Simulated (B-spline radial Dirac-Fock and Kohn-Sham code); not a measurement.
**Core and valence levels of Pu⁺**

System: the Pu⁺ ion, configuration 1s2 2s2 2p6 3s2 3p6 3d10 4s2 4p6 4d10 4f14 5s2 5p6 5d10 5f6 6s2 6p6 7p1 (an excited configuration); nuclear rms radius 5.8948 fm (A = 244).

Calculated with a radial atomic solver, using relaxed Dirac-Fock hole states (ΔSCF) with Breit and QED corrections and a finite nucleus. Correlation and solid-state effects are left out. Energies are counted from the vacuum level.

All terms are in eV, carry their sign (relaxation lowers the binding energy) and add up to the binding energy; ⟨r⟩ is the mean radius of the orbital in the initial state.

```
subshell  −ε (Koopmans)  relaxation    Gaunt  retardation  self-energy  vacuum polarisation  binding energy  ⟨r⟩ (bohr)
       K       122694.7     -108.44  -572.92        55.54      -372.66                95.97        121792.2       0.013
      L1        23301.3      -65.81   -70.38         5.50       -61.81                15.40         23124.2       0.055
      L2        22460.7      -71.77  -118.56        11.14        -6.06                 1.95         22277.4       0.044
      L3        18194.8      -65.29   -74.29        17.90        -5.71                -0.45         18067.0       0.055
      M1         6013.8      -38.38   -14.03         1.10       -14.53                 3.62          5951.6       0.142
      M2         5631.6      -40.03   -23.62         1.80        -1.81                 0.51          5568.4       0.134
      M3         4633.2      -36.44   -14.30         3.64        -1.53                -0.14          4584.5       0.152
      M4         4033.7      -40.23   -10.54         1.04         0.90                -0.16          3984.7       0.131
      M5         3835.1      -39.06    -7.39         1.13         0.40                -0.15          3790.0       0.137
      N1         1602.2      -19.04    -3.24         0.26        -3.90                 0.98          1577.3       0.309
      N2         1427.6      -19.22    -5.57         0.40        -0.41                 0.13          1402.9       0.307
      N3         1161.2      -17.32    -3.02         0.88        -0.35                -0.05          1141.3       0.343
      N4          882.8      -17.65    -1.74         0.14         0.27                -0.05           863.8       0.339
      N5          833.9      -17.09    -0.99         0.17         0.14                -0.05           816.0       0.350
      N6          466.8      -18.00     0.07        -0.10         0.24                -0.04           449.0       0.337
      N7          454.0      -17.70     0.41        -0.09         0.19                -0.04           436.8       0.343
      O1          378.0       -8.68    -0.71         0.05        -0.97                 0.25           368.0       0.644
      O2          306.8       -8.33    -1.19         0.07        -0.08                 0.03           297.3       0.669
      O3          242.5       -7.28    -0.57         0.19        -0.06                -0.02           234.8       0.745
      O4          135.0       -6.34    -0.20         0.01         0.07                -0.01           128.5       0.832
      O5          125.1       -6.01    -0.05         0.01         0.05                -0.01           119.1       0.860
    O6,7          15.00       -2.99     0.11        -0.02         0.03                 0.00           12.13       1.387
      P1          66.64       -2.26    -0.13         0.01        -0.19                 0.05           64.12       1.446
      P2          43.93       -1.95    -0.19         0.01        -0.01                 0.00           41.80       1.600
      P3          32.96       -1.45    -0.07         0.03         0.00                 0.00           31.46       1.839
    Q2,3           7.36       -0.01    -0.01         0.00         0.00                 0.00            7.34       5.530
```

For the deepest level, K (1s), the Breit terms make up -0.425 % of the binding energy, QED -0.227 % and orbital relaxation -0.089 %.

Spin-orbit splittings: 2p 4210.4 eV, 3p 983.9 eV, 3d 194.7 eV, 4p 261.6 eV, 4d 47.78 eV, 4f 12.24 eV, 5p 62.47 eV, 5d 9.38 eV.
